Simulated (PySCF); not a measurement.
CH₉NSi₃.
SMILES with atom numbers: `[SiH3:1][Si@H:2]1[CH2:3][NH:4][SiH2:5]1` (hydrogens: H6, H7, H8 on Si1; H9 on Si2; H10, H11 on C3; H12 on N4; H13, H14 on Si5)

The calculation used PBE0-D3(BJ)/def2-SVP geometry optimisation, gas phase (PySCF).

Task: List the bond lengths, angles and torsions at this level.

Result: 
```csv
bond,length (Å),order
Si1–Si2,2.337,single
Si2–C3,1.937,single
C3–N4,1.459,single
N4–Si5,1.743,single
Si2–Si5,2.335,single
"Si1–H6, Si1–H7, Si1–H8",1.496,single
Si2–H9,1.496,single
C3–H10,1.107,single
C3–H11,1.107,single
N4–H12,1.014,single
Si5–H13,1.501,single
Si5–H14,1.500,single
```

Bonds in one row agree within 0.01 Å and their mean is given. Orders are formal, as drawn. A selection of angles:
```csv
angle,degrees
Si2–Si1–H6,111.4
Si2–Si1–H8,108.8
H6–Si1–H7,108.3
H7–Si1–H8,108.8
Si1–Si2–C3,113.2
Si1–Si2–Si5,117.1
Si1–Si2–H9,111.6
C3–Si2–Si5,75.5
C3–Si2–H9,114.8
Si5–Si2–H9,120.0
Si2–C3–N4,97.3
Si2–C3–H10,111.8
Si2–C3–H11,113.1
N4–C3–H10,113.9
N4–C3–H11,113.4
H10–C3–H11,107.3
C3–N4–Si5,110.4
C3–N4–H12,118.7
Si5–N4–H12,130.8
N4–Si5–H13,116.4
N4–Si5–H14,115.6
Si2–Si5–N4,76.6
Si2–Si5–H13,119.9
Si2–Si5–H14,120.2
H13–Si5–H14,106.1
```

Dihedral angles: Si1–Si2–C3–N4 110° (anticlinal); Si2–C3–N4–Si5 5° (synperiplanar); C3–N4–Si5–Si2 -4° (synperiplanar); Si1–Si2–Si5–N4 -106° (anticlinal).

The 4-membered ring Si2–C3–N4–Si5 has internal angles of 75.5° to 110.4°; it is almost planar, 0.03 Å rms from its mean plane, widest ring torsion 5°. N4 (silicon-bound nitrogen) is planar (angles 130.8°, 118.7° and 110.4°, sum 359.9°, 0.02 Å off the plane of its three neighbours). Si5 (SiH2 silicon) has angles from 76.6° to 120.2°. Si2 (SiH silicon) has angles from 75.5° to 120.0°. Si1 (SiH3 silicon) is tetrahedral (angles from 108.3° to 111.4°).

Point group: C1 (no symmetry element, even within 0.4 Å). Whether it is a minimum is left open (no frequencies).

Cost: a run of the PBE0-D3(BJ)/def2-SVP geometry optimisation behind this (14 atoms in its input) needed 97 s of wall time on one thread of Arm Neoverse V1, with a peak memory of 0.49 GiB. The host was shared, so the time is rough.
